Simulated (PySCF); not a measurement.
These compounds are isomers of formula C8H12O.

A. `InChI=1S/C8H12O/c1-2-5(1)6-3-7-8(4-6)9-7/h5-8H,1-4H2/t6-,7-,8+`
B. `CO/C(=C1\C(=C)CC1)C`
C. SMILES C=C(C)C1=C(COC)C1
D. `InChI=1S/C8H12O/c1-6-4-8(5-6)7(2)9-3/h4,8H,2,5H2,1,3H3/t8-/m1/s1`
E. `CC(C)(C)c1ccco1`

Spectrum 1. 1H NMR (500 MHz, computed): δ 5.63 (br s, 1H), 5.47 (br s, 1H), 4.68 (s, 2H), 3.63 (s, 3H), 2.17 (s, 3H), 1.18 (s, 2H). 13C{1H} NMR (computed): δ 141.2 (C), 124.8 (CH2), 122.1 (C), 119.4 (C), 77.1 (CH2), 61.4 (CH3), 25.0 (CH3), 11.7 (CH2).

Spectrum 2. 1H NMR (500 MHz, computed): δ 5.42 (br s, 1H), 5.04 (br s, 1H), 3.87 (s, 3H), 2.58 (m, 2H), 2.53 (m, 2H), 1.95 (s, 3H). 13C{1H} NMR (computed): δ 154.6 (C), 151.0 (C), 119.5 (C), 110.9 (CH2), 55.1 (CH3), 27.4 (CH2), 25.1 (CH2), 14.6 (CH3).

Spectrum 3. 1H NMR (500 MHz, computed): δ 3.04 (m, 2H), 2.21 (m, 2H), 1.20 (m, 2H), 0.82 (m, 1H), 0.44 (m, 2H), 0.20 (m, 1H), 0.04 (m, 2H). 13C{1H} NMR (computed): δ 53.9 (CH), 42.6 (CH), 38.0 (CH2), 18.0 (CH), 6.1 (CH2).

Spectrum 4. 1H NMR (500 MHz, computed): δ 7.47 (m, 1H), 6.53 (m, 1H), 6.28 (m, 1H), 1.34 (s, 9H). 13C{1H} NMR (computed): δ 169.8 (C), 145.4 (CH), 116.9 (CH), 109.1 (CH), 35.6 (C), 30.6 (CH3).

Spectrum 5. 1H NMR (500 MHz, computed): δ 5.94 (d, 1H), 4.31 (br s, 1H), 3.74 (br s, 1H), 3.67 (s, 3H), 3.15 (m, 1H), 2.77 (m, 1H), 2.13 (m, 1H), 1.91 (s, 3H). 13C{1H} NMR (computed): δ 177.5 (C), 157.8 (C), 138.9 (CH), 79.2 (CH2), 55.9 (CH3), 45.5 (CH2), 45.0 (CH), 19.9 (CH3).

Rapidly exchanging positions averaged, no relativistic terms, no solvent model, one conformer. Geometry: GFN2-xTB; shieldings: GIAO PBE0/pcSseg-1; PySCF 2.14.

Scale: 1H (31.72 ppm), 13C (186.93 ppm) against TMS (reference shieldings calculated alike). Where no couplings were computed, multiplicities follow the n + 1 count of equivalent neighbours, and m marks all less simple cases (inequivalent or close neighbours, rings, F or P nearby). Shifts are as computed. Against solution values, carbons near 30 ppm lie about +3 ppm off and those near 130 ppm about +5 ppm. Of 1211 compounds with measured shifts, 218 miss one by over three times the rms of a fit or turn the order of signals round; such compounds aren't used in these exercises.

Problem. Match each spectrum to its structure.

Solution. 1–C, 2–B, 3–A, 4–E, 5–D.

- Spectrum 1 (C): 8 13C signals; δC 141.2 is a fully substituted alkene carbon; δC 124.8 is a terminal =CH2 carbon.
- Spectrum 2 (B): 8 13C signals; δC 154.6 is an alkene carbon bearing oxygen; δC 151.0 is a fully substituted alkene carbon.
- Spectrum 3 (A): 5 13C signals; δC 53.9 is an epoxide ring carbon; δC 42.6 is an sp3 CH in a ring.
- Spectrum 4 (E): 6 13C signals; δC 35.6 is a quaternary sp3 carbon on an aromatic ring; δC 30.6 is a methyl carbon.
- Spectrum 5 (D): 8 13C signals; δC 177.5 is an alkene carbon bearing oxygen; δC 157.8 is a fully substituted alkene carbon.

Run times: 5 timed runs behind this (PBE0/pcSseg-1 NMR shielding; inputs of 21 atoms) took 34 to 73 s of wall time each (median 40 s), on one thread of Arm Neoverse N1 or Arm Neoverse V1 (where recorded). Some hosts were shared with other jobs.
